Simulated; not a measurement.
Values are calculated unless marked as measured or tabulated.
Species: the uranium ion U3+. Configuration: [Rn] 5f0.5 7s2 7p0.5 (fractional occupations, a model configuration). Code: a radial shooting solver on a logarithmic mesh with Libxc functionals. Model: Dirac Kohn-Sham, PBE, spin-unpolarised, spherical densities, finite nucleus; open shells fill j = l - 1/2 first; Fermi nuclear charge, rms radius 5.8571 fm.

Unscreened Slater integrals over Kohn-Sham orbitals (eV). Large and small components are both included. Empty in this configuration: 5f7/2.

integral,value
"F0(7p1/2,7p1/2)",7.1580
"F0(7p1/2,7s1/2)",7.5540
"G1(7p1/2,7s1/2)",5.0695
"F0(7p1/2,5f5/2)",9.0203
"G2(7p1/2,5f5/2)",0.57584
"F0(7p1/2,6p3/2)",8.6439
"G2(7p1/2,6p3/2)",0.74994
"F0(7p1/2,5f7/2)",9.0035
"G4(7p1/2,5f7/2)",0.54773
"F0(7s1/2,7s1/2)",8.0651
"F0(7s1/2,5f5/2)",10.018
"G3(7s1/2,5f5/2)",0.71397
"F0(7s1/2,6p3/2)",9.5456
"G1(7s1/2,6p3/2)",1.2064
"F0(7s1/2,5f7/2)",9.9969
"G3(7s1/2,5f7/2)",0.73451
"F0(5f5/2,5f5/2)",19.734
"F2(5f5/2,5f5/2)",9.9915
"F4(5f5/2,5f5/2)",6.5642
"F0(5f5/2,6p3/2)",15.856
"F2(5f5/2,6p3/2)",7.1464
"G2(5f5/2,6p3/2)",4.5179
"G4(5f5/2,6p3/2)",3.4162
"F0(5f5/2,5f7/2)",19.562
"F2(5f5/2,5f7/2)",9.9022
"F4(5f5/2,5f7/2)",6.5039
"G2(5f5/2,5f7/2)",9.8916
"G4(5f5/2,5f7/2)",6.4981
"G6(5f5/2,5f7/2)",4.7814
"F0(6p3/2,6p3/2)",14.078
"F2(6p3/2,6p3/2)",7.7470
"F0(6p3/2,5f7/2)",15.779
"F2(6p3/2,5f7/2)",7.1909
"G2(6p3/2,5f7/2)",4.6544
"G4(6p3/2,5f7/2)",3.5021
"F0(5f7/2,5f7/2)",19.395
"F2(5f7/2,5f7/2)",9.8197
"F4(5f7/2,5f7/2)",6.4493
"F6(5f7/2,5f7/2)",4.7450

Cost: the calculation behind this took 0.22 s of wall time on one thread (processor not recorded).
